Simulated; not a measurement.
Species: Cm59+. Configuration: [Kr] 4d1 (the NIST ground configuration).

Calculated with a radial shooting solver on a logarithmic mesh with Libxc functionals: non-relativistic Kohn-Sham, TPSS, spin-polarised, spherical densities, point nucleus; open shells are filled with parallel spins first (spin-orbit coupling, left out, can overturn this in heavy ions); meta-GGA in the generalised Kohn-Sham scheme; relativity is left out, which matters for an element this heavy.

Energy parts (eV):
total: -696787.89
kinetic: 696729.78
electron-nucleus: -1509787.66
Hartree: 125194.31
exchange-correlation: -8924.31

Orbitals (lengths in bohr, moments of r in powers of bohr):
[
 {"orbital": "1s up", "occ.": "1", "eigenvalue (eV)": "-113174.4", "<1/r>": "95.45", "<r^4>": "2.758e-07"},
 {"orbital": "1s down", "occ.": "1", "eigenvalue (eV)": "-113174.4", "<1/r>": "95.45", "<r^4>": "2.758e-07"},
 {"orbital": "2s up", "occ.": "1", "eigenvalue (eV)": "-22562.81", "<1/r>": "22.71", "<r^4>": "0.00004256"},
 {"orbital": "2s down", "occ.": "1", "eigenvalue (eV)": "-22560.92", "<1/r>": "22.71", "<r^4>": "0.00004256"},
 {"orbital": "2p up", "occ.": "3", "eigenvalue (eV)": "-21969.91", "<1/r>": "22.74", "<r^4>": "0.00002632"},
 {"orbital": "2p down", "occ.": "3", "eigenvalue (eV)": "-21968.49", "<1/r>": "22.74", "<r^4>": "0.00002632"},
 {"orbital": "3s up", "occ.": "1", "eigenvalue (eV)": "-8102.523", "<1/r>": "9.160", "<r^4>": "0.001243"},
 {"orbital": "3s down", "occ.": "1", "eigenvalue (eV)": "-8101.748", "<1/r>": "9.162", "<r^4>": "0.001242"},
 {"orbital": "3p up", "occ.": "3", "eigenvalue (eV)": "-7823.017", "<1/r>": "9.115", "<r^4>": "0.001066"},
 {"orbital": "3p down", "occ.": "3", "eigenvalue (eV)": "-7822.154", "<1/r>": "9.116", "<r^4>": "0.001064"},
 {"orbital": "3d up", "occ.": "5", "eigenvalue (eV)": "-7314.778", "<1/r>": "9.039", "<r^4>": "0.0006611"},
 {"orbital": "3d down", "occ.": "5", "eigenvalue (eV)": "-7313.224", "<1/r>": "9.039", "<r^4>": "0.0006608"},
 {"orbital": "4s up", "occ.": "1", "eigenvalue (eV)": "-4008.538", "<1/r>": "4.691", "<r^4>": "0.01571"},
 {"orbital": "4s down", "occ.": "1", "eigenvalue (eV)": "-4003.939", "<1/r>": "4.688", "<r^4>": "0.01573"},
 {"orbital": "4p up", "occ.": "3", "eigenvalue (eV)": "-3879.176", "<1/r>": "4.643", "<r^4>": "0.01511"},
 {"orbital": "4p down", "occ.": "3", "eigenvalue (eV)": "-3874.473", "<1/r>": "4.640", "<r^4>": "0.01514"},
 {"orbital": "4d up", "occ.": "1", "eigenvalue (eV)": "-3652.216", "<1/r>": "4.551", "<r^4>": "0.01323"},
 {"orbital": "4d down", "occ.": "0", "eigenvalue (eV)": "-3647.354", "<1/r>": "4.550", "<r^4>": "0.01325"},
 {"orbital": "5s up", "occ.": "0", "eigenvalue (eV)": "-2384.218", "<1/r>": "2.824", "<r^4>": "0.1133"},
 {"orbital": "5s down", "occ.": "0", "eigenvalue (eV)": "-2382.424", "<1/r>": "2.822", "<r^4>": "0.1136"},
 {"orbital": "5p up", "occ.": "0", "eigenvalue (eV)": "-2319.270", "<1/r>": "2.796", "<r^4>": "0.1138"},
 {"orbital": "5p down", "occ.": "0", "eigenvalue (eV)": "-2317.479", "<1/r>": "2.794", "<r^4>": "0.1141"}
]

The highest occupied level is 4d up at -3652.2 eV. The electron density at the nucleus is 6.405e+05 e/bohr^3.

Run time: the run behind this took 0.13 s on one thread (processor not recorded).
